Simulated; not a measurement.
The numbers below are computed, except where a source is named.
All-electron atom: neutral meitnerium in [Hg] 5f14 6p5.5 6d7 7s2 7p0.5 (fractional occupations, a model configuration). Level of theory: Dirac Kohn-Sham, XLYP, spin-unpolarised, spherical densities, finite nucleus; open shells fill j = l - 1/2 first; Fermi nuclear charge, rms radius 6.02 fm (estimated from 0.836 A^(1/3) + 0.57 fm) (a radial shooting solver on a logarithmic mesh with Libxc functionals).

Spin-orbit splittings of the eigenvalues, e(l+1/2) - e(l-1/2), with zeta = 2 splitting/(2l+1) and mean radii in bohr:

shell,occ.,splitting (eV),zeta (eV),<r> j=l-1/2,<r> j=l+1/2
2p,6,9299,6199,0.03319,0.04605
3p,6,2234,1489,0.1038,0.1267
3d,10,394.9,158.0,0.1082,0.1145
4p,6,629.1,419.4,0.2364,0.2786
4d,10,104.6,41.82,0.2703,0.2818
4f,14,30.39,8.684,0.2615,0.2669
5p,6,175.8,117.2,0.4884,0.5730
5d,10,25.27,10.11,0.6108,0.6371
5f,14,4.924,1.407,0.7671,0.7865
6p,5.5,33.67,22.45,1.079,1.323
6d,7,2.316,0.9263,1.851,2.023
7p,0.5,1.797,1.198,3.597,5.240

The run behind this needed 0.3 s (wall time) on one thread (processor not recorded).
